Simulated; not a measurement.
Two isomers of C3H9ClSi: A = `CC([SiH3])CCl`, B = `C[Si](C)(C)Cl`.

Program: an electronic-structure code. Geometries: PBE0-D4/def2-TZVP. ΔE: electronic, gas phase. CCSD(T)/CBS is the MP2 limit (def2-TZVPP, def2-QZVPP) plus CCSD(T) − MP2 in def2-TZVPP, frozen cores. Functionals use def2-TZVPP. B3LYP here is the variant with VWN-RPA as its local correlation; programs differ in this. Each species was taken in one conformer, which may not be the lowest.

A:

```xyz
14

C    -1.400    0.132   -0.551
C     0.015   -0.350   -0.250
Si    1.265    1.050   -0.486
C     0.159   -0.926    1.140
Cl   -0.853   -2.389    1.392
H    -2.119   -0.683   -0.444
H    -1.480    0.521   -1.568
H    -1.699    0.931    0.135
H     0.294   -1.128   -0.972
H     2.650    0.566   -0.237
H     0.970    2.159    0.463
H     1.171    1.569   -1.876
H     1.181   -1.239    1.350
H    -0.155   -0.213    1.904
```

B:

Z-matrix (Å, degrees):
```
C
Si 1 1.862
H 1 1.092 2 110.9
H 1 1.092 2 110.9 3 -120.2
H 1 1.094 2 110.4 3 119.9
C 2 1.862 1 111.5 3 177.4
C 2 1.862 1 111.5 3 -57.2
Cl 2 2.079 1 107.3 3 60.1
H 6 1.092 2 110.9 1 -177.4
H 6 1.092 2 110.9 1 -57.2
H 6 1.094 2 110.4 1 62.7
H 7 1.094 2 110.4 1 -62.7
H 7 1.092 2 110.9 1 177.4
H 7 1.092 2 110.9 1 57.2
```

Q: Which isomer does CCSD(T)/CBS put lower? Give the gap. (Estimate.)

A: Computed: B, by 64.6 kcal/mol.

Q: Give E(B) − E(A) in kcal/mol with HF/def2-TZVPP, CCSD/def2-TZVPP, ωB97M-V, B2PLYP, PBE-D4, B3LYP, CCSD(T)/def2-TZVPP. (Estimate.)

A: the program gave: HF/def2-TZVPP -64.8, CCSD/def2-TZVPP -63.8, ωB97M-V -65.9, B2PLYP -64.8, PBE-D4 -63.2, B3LYP -64.3, CCSD(T)/def2-TZVPP -63.3. None reverses the order clearly.

Largest T1 diagnostic: 0.010.

From PBE to PBE0 (25 % exact exchange), in def2-TZVPP and without D4, E(B) − E(A) moves by −1.5 kcal/mol.

Wall times of runs on species here (14 atoms): PBE-D4/def2-TZVPP single point (2 runs), 3 to 3.7 s each; PBE0-D4/def2-TZVPP single point (2 runs), 3.8 to 4.8 s each; wB97M-V/def2-TZVPP single point (2 runs), 14 to 17 s each; PBE0-D4/def2-TZVP relaxation (2 runs), 22 to 26 s each; PBE0-D4/def2-TZVP vibrational analysis, 4.7 min; CCSD(T)/def2-TZVPP single point (2 runs), 11 to 16 min each. They ran on 4 threads of Arm Neoverse V1 or Arm Neoverse V2. The hosts were shared with other jobs. The program was a development build.
